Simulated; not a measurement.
Consider the ligand exchange at a B–S bond: `BSBS` + `N=CO` → `BOC=N` + `SBS`.

Computed with an electronic-structure code on PBE0-D4/def2-TZVP structures; ΔE is electronic, products minus reactants. CBS: MP2 limit from def2 TZ/QZ plus the TZ coupled-cluster correction, frozen cores. This one scheme is used for every species. Functionals use def2-TZVPP. One conformer a species, not always the lowest.

| level | ΔE (kcal/mol) | difference from CCSD(T)/CBS |
| --- | --- | --- |
| BLYP-D4 | -8.5 | -0.6 |
| r2SCAN-D4 | -6.9 | 1.0 |
| ωB97X-V | -8.3 | -0.4 |
| revPBE | -5.7 | 2.2 |
| BLYP | -8.8 | -0.9 |
| BHLYP | -9.9 | -2.0 |
| HF/def2-SVP | -11.9 | -4.0 |
| CCSD/def2-SVP | -11.2 | -3.3 |
| SCS-MP2/def2-TZVPP | -8.6 | -0.7 |
| CCSD(T)/def2-TZVPP | -8.4 | -0.5 |
| CCSD(T)/CBS | -7.9 | 0 |

Largest T1 diagnostic among the species: 0.015.

From BLYP to BHLYP (50 % exact exchange), in def2-TZVPP and without D4, ΔE moves by −1.1 kcal/mol. At CCSD(T), def2-SVP lies −3.0 kcal/mol from the extrapolated value and def2-TZVPP −0.5 kcal/mol. In def2-TZVPP, CCSD(T) changes the Hartree–Fock value by +2.7 kcal/mol (the triples alone add +0.6 kcal/mol) and MP2 changes it by +3.8 kcal/mol.

CCSD(T)/CBS has its own doubt, a few kJ/mol and more with outer-core shells, so smaller differences from it don't rank the levels.

Wall-clock times of runs on species here (6 to 8 atoms): CCSD(T)/def2-SVP single point (4 runs), 0.55 to 2.1 s each; PBE0-D4/def2-TZVP vibrational analysis (4 runs), 23 to 89 s each. They ran on 2 threads of various Arm Neoverse and Intel Xeon processors (where recorded). Some hosts were shared with other jobs. The program was a development build.
